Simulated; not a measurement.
Input file for C2H7AlS:

```yaml
crystal:
  periodic: [false, false, false]
  atoms:
    - {symbol: C, position_ang: [-0.531872, 1.580373, 0.079707]}
    - {symbol: S, position_ang: [0.995392, 0.652708, -0.135529]}
    - {symbol: C, position_ang: [0.365492, -0.849012, -1.004823]}
    - {symbol: Al, position_ang: [0.382238, -1.476345, 0.855532]}
    - {symbol: H, position_ang: [-0.329884, 2.384613, 0.786941]}
    - {symbol: H, position_ang: [-1.316703, 0.937948, 0.479441]}
    - {symbol: H, position_ang: [-0.837129, 2.002697, -0.878067]}
    - {symbol: H, position_ang: [1.147328, -1.177230, -1.688229]}
    - {symbol: H, position_ang: [-0.532902, -0.588872, -1.561148]}
    - {symbol: H, position_ang: [1.642140, -2.297740, 1.354738]}
    - {symbol: H, position_ang: [-0.918599, -1.226240, 1.732037]}
basis:
  gaussian: {orbitals: def2-TZVPP}
correlation: {method: ccsd_t}
output: {orbitals: {seedname: orbitals}}
```

```sh
$ dft run in.yaml --threads 4 --pin off --events-out ev --progress --plain
```

The program prints (abridged):

```
Functional definition: HF
1397 factors; integrals over basis functions are off by at most 1.2e-3 eV
mean field evaluation 1: about -19570.2161 eV, gradient 2.8e1 eV
mean field evaluation 2: about -19570.4668 eV, gradient 2.8e1 eV
mean field evaluation 4: about -19572.9390 eV, gradient 3.7e0 eV
mean field evaluation 8: about -19572.9910 eV, gradient 1.9e-1 eV
mean field -19572.99118062 eV, -719.2941588377 hartree, gradient 1.8e-6 eV, S^2 0.000000; 0 other end points of the search recorded, 0 dependent functions left out
12 core orbitals not correlated: weight in the atoms' cores, before any rotation towards them, 1.000 or more for the frozen orbitals, at most 0.000 for the correlated occupied ones
reference -19572.99118062 eV, -719.2941588377 hartree; 12, 12 occupied and 220, 220 virtual orbitals, 1397 factors
second order -16.87282268 eV of doubles, -0.00000000 eV of singles
cycle   1  -17.72736721 eV  change   -8.5e-1 eV  update   9.2e-2
cycle   2  -18.23070254 eV  change   -5.0e-1 eV  update   2.7e-2
cycle   3  -18.30112705 eV  change   -7.0e-2 eV  update   1.1e-2
cycle   4  -18.29658053 eV  change    4.5e-3 eV  update   2.9e-3
cycle   5  -18.29648271 eV  change    9.8e-5 eV  update   1.2e-3
cycle   6  -18.29635407 eV  change    1.3e-4 eV  update   4.0e-4
cycle   7  -18.29625086 eV  change    1.0e-4 eV  update   1.5e-4
cycle   8  -18.29627516 eV  change   -2.4e-5 eV  update   5.3e-5
cycle   9  -18.29627729 eV  change   -2.1e-6 eV  update   1.7e-5
perturbative correction -0.77683937 eV, -0.0285483203 hartree
Total energy: -19592.06429728 eV, -719.9950829470 hartree
```

It took 2.3 min on 4 threads of a server CPU on a shared host, with 1.9 GiB of host memory at the peak.

MP2 recovers 88.5 % of the CCSD(T) correlation energy and the triples give 4.1 %; T1 = 0.0108.
